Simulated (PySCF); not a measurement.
Isomers of C10H14O, mass 150.104 u with the commonest isotopes. Theory: PBE0-D3(BJ)/def2-SVP geometry optimisation, gas phase in PySCF. One conformer each, none proved a minimum here; rigid rotors.

Problem. Order these by rotational constant C, smallest first.
A. `[CH3:1][CH2:2][CH2:3][CH2:4][O:5][c:6]1[cH:7][cH:8][cH:9][cH:10][cH:11]1` with C1–C2–C3–C4 179°, C2–C3–C4–O5 180°, C3–C4–O5–C6 180°, C4–O5–C6–C7 180°
B. `[CH3:1][C:2]1([CH3:3])[C@@H:4]2[CH2:5][CH:6]=[C:7]([CH:8]=[O:9])[C@H:10]1[CH2:11]2` with C6–C7–C8–O9 -177°
C. `O=C1[C@H]2C[C@@H]3C[C@@H](C[C@H]1C3)C2`
D. `[O:1]=[CH:2][C:3]1=[C:4]=[CH:5][CH2:6][CH2:7][CH2:8][CH2:9][CH2:10][CH2:11]1` with O1–C2–C3–C4 -178°, C4–C5–C6–C7 63°, C5–C6–C7–C8 -58°, C6–C7–C8–C9 96°, C7–C8–C9–C10 -143°
E. `[CH3:1][C:2]([CH3:3])([CH3:4])[c:5]1[cH:6][cH:7][c:8]([OH:9])[cH:10][cH:11]1` with C7–C8–O9–H 0°

Solution. A (366.9 MHz), E (578.1 MHz), D (625.3 MHz), B (844.1 MHz), C (1228 MHz).

Problem. Order these by rotational constant B, largest first.
A. `[CH3:1][C:2]([CH3:3])([CH3:4])[c:5]1[cH:6][cH:7][c:8]([OH:9])[cH:10][cH:11]1` with C7–C8–O9–H 0° (4-tert-butylphenol)
B. `O=C1[C@H]2C[C@@H]3C[C@@H](C[C@H]1C3)C2`
C. `[CH3:1][CH2:2][CH2:3][CH2:4][O:5][c:6]1[cH:7][cH:8][cH:9][cH:10][cH:11]1` with C1–C2–C3–C4 179°, C2–C3–C4–O5 180°, C3–C4–O5–C6 180°, C4–O5–C6–C7 180°
D. `[CH3:1][C:2]1([CH3:3])[C@@H:4]2[CH2:5][CH:6]=[C:7]([CH:8]=[O:9])[C@H:10]1[CH2:11]2` with C6–C7–C8–O9 -177°
E. `[O:1]=[CH:2][C:3]1=[C:4]=[CH:5][CH2:6][CH2:7][CH2:8][CH2:9][CH2:10][CH2:11]1` with O1–C2–C3–C4 -178°, C4–C5–C6–C7 63°, C5–C6–C7–C8 -58°, C6–C7–C8–C9 96°, C7–C8–C9–C10 -143°

Solution. B (1231 MHz), D (973.4 MHz), E (821.4 MHz), A (641.9 MHz), C (397.1 MHz).

Problem. Order these by dipole moment, largest first.
A. `O=C1[C@H]2C[C@@H]3C[C@@H](C[C@H]1C3)C2`
B. `[CH3:1][CH2:2][CH2:3][CH2:4][O:5][c:6]1[cH:7][cH:8][cH:9][cH:10][cH:11]1` with C1–C2–C3–C4 179°, C2–C3–C4–O5 180°, C3–C4–O5–C6 180°, C4–O5–C6–C7 180°
C. `[O:1]=[CH:2][C:3]1=[C:4]=[CH:5][CH2:6][CH2:7][CH2:8][CH2:9][CH2:10][CH2:11]1` with O1–C2–C3–C4 -178°, C4–C5–C6–C7 63°, C5–C6–C7–C8 -58°, C6–C7–C8–C9 96°, C7–C8–C9–C10 -143°
D. `[CH3:1][C:2]1([CH3:3])[C@@H:4]2[CH2:5][CH:6]=[C:7]([CH:8]=[O:9])[C@H:10]1[CH2:11]2` with C6–C7–C8–O9 -177°
E. `[CH3:1][C:2]([CH3:3])([CH3:4])[c:5]1[cH:6][cH:7][c:8]([OH:9])[cH:10][cH:11]1` with C7–C8–O9–H 0° (4-tert-butylphenol)

Solution. C (3.71 D), D (3.49 D), A (3.18 D), B (1.47 D), E (1.30 D).

```csv
SMILES,point group,Ia (u·Å²),Ib (u·Å²),Ic (u·Å²),κ,μa (D),μb (D),μc (D)
O=C1[C@H]2C[C@@H]3C[C@@H](C[C@H]1C3)C2,C2v,297.08,410.48,411.45,-0.99,3.18,0.00,0.00
CC(C)(C)c1ccc(O)cc1,Cs,197.77,787.31,874.20,-0.94,0.09,1.30,0.00
O=CC1=C=CCCCCCC1,C1,309.02,615.28,808.26,-0.61,3.60,0.39,0.81
CCCCOc1ccccc1,Cs,117.42,1272.74,1377.52,-0.98,1.14,0.92,0.00
CC1(C)[C@@H]2CC=C(C=O)[C@H]1C2,C1,302.48,519.17,598.72,-0.69,2.42,2.45,0.61
```

Run times: 5 timed runs behind this (PBE0-D3(BJ)/def2-SVP geometry optimisation; inputs of 25 atoms) needed 73 s to 7.4 min of wall time each (median 2.7 min), on 1 to 2 threads of various AMD EPYC, Arm Neoverse and Intel Xeon processors. The hosts were shared, so the times are rough.
